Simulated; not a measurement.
Task: Cf9+, 89 electrons, occupied as [Hg] 5f7 6p2. Calculated with a radial shooting solver on a logarithmic mesh with Libxc functionals: scalar-relativistic Kohn-Sham, BLYP, spin-polarised, spherical densities, finite nucleus; open shells are filled with parallel spins first (spin-orbit coupling, left out, can overturn this in heavy ions); Fermi nuclear charge, rms radius 5.84 fm (estimated from 0.836 A^(1/3) + 0.57 fm). Some entries of the table are withheld. Estimate them.

orbital,occ.,eigenvalue (eV),<1/r> (bohr^-1)
1s up,1,-135634.7,138.0
1s down,1,-135634.5,138.0
2s up,1,-26107.33,32.58
2s down,1,-26107.22,32.58
2p up,3,-21207.82,26.21
2p down,3,-21207.68,26.21
3s up,1,-6825.289,11.93
3s down,1,-6824.058,11.94
3p up,3,-5484.797,10.17
3p down,3,-5483.491,10.17
3d up,5,-4430.659,9.355
3d down,5,-4429.613,9.356
4s up,1,-1901.257,5.231
4s down,1,-1900.396,5.229
4p up,3,-1464.246,4.522
4p down,3,-1463.502,4.521
4d up,5,-1063.004,4.081
4d down,5,-1062.175,4.081
4f up,7,-652.2983,3.743
4f down,7,-651.0576,3.744
5s up,1,-538.2702,2.410
5s down,1,-534.4566,2.420
5p up,3,-398.7974,2.061
5p down,3,-394.0668,2.070
5d up,5,-262.0492,(1)
5d down,5,-256.5415,(2)
6s up,1,-181.7832,1.107
6s down,1,-175.7010,1.100
6p up,2,-141.9388,0.9327
6p down,0,-136.7128,0.9160
5f up,7,-134.0099,(3)
5f down,0,-127.9302,(4)

Result: 
(1) 5d up <1/r> (bohr^-1): 1.741
(2) 5d down <1/r> (bohr^-1): 1.750
(3) 5f up <1/r> (bohr^-1): 1.306
(4) 5f down <1/r> (bohr^-1): 1.307

The calculation behind this needed 0.3 s on one thread (processor not recorded).
